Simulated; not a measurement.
## Energy profile

The step: CH₅Cl₂NSi ([CH3][Si]([NH2])([Cl])[Cl]) → SiNHCl₂ ([NH][Si]([Cl])[Cl]) + CH₄; bonds formed: C2–H4; bonds broken: Si1–C2, N3–H4 (atoms numbered as in the saddle structure below).

```
10
angstrom
Si -0.8252 0.4431 0.0135
C 1.1751 -0.2098 0.2391
N -1.2287 -0.9056 -0.7528
H 0.2511 -0.8336 -0.3642
Cl -0.6780 2.2784 -0.8923
Cl -1.2628 0.8750 1.9659
H 1.4139 0.8572 0.2925
H 1.3234 -0.6699 1.2127
H 1.8873 -0.6002 -0.4955
H -2.0562 -1.2346 -1.2188
```

Electronic energies by CCSD(T) at an estimated basis limit (MP2 extrapolated from triple and quadruple zeta, plus CCSD(T) − MP2 in triple zeta), on PBE0-D4/def2-TZVP structures; CH₅Cl₂NSi, closed shell; no counterpoise correction. Computed with an electronic-structure code (basis: def2-TZVPP and def2-QZVPP); correlated methods freeze the cores. Extrapolation: Hartree–Fock as exp(−7.88 √X), correlation as X^−2.97.

Q: Give the profile in kcal/mol, counted from the start structure. (Judge from chemistry; the value comes from the calculation.)

A: By the calculation:
| point | kcal/mol |
| --- | --- |
| start structure | 0.00 |
| saddle | 84.00 |
| end structure | 58.29 |
| separated: SiNHCl₂ (linked as [NH][Si]([Cl])[Cl]; Si1, N3, Cl5, Cl6, H10; singlet) + CH₄ (C2, H4, H7, H8, H9; singlet) | 59.99 |

The T1 diagnostic stays at or below 0.015.

For scale, one of the runs: CCSD(T)/def2-TZVPP, 258 basis functions, launched by `dft run in.yaml --threads 8 --pin off --events-out ev --progress --plain --max-ram 19148MiB`. Time: 100 s of wall clock on 8 CPU threads of an Arm Neoverse V1; the host was shared. Peak host memory: 5.6 GiB.
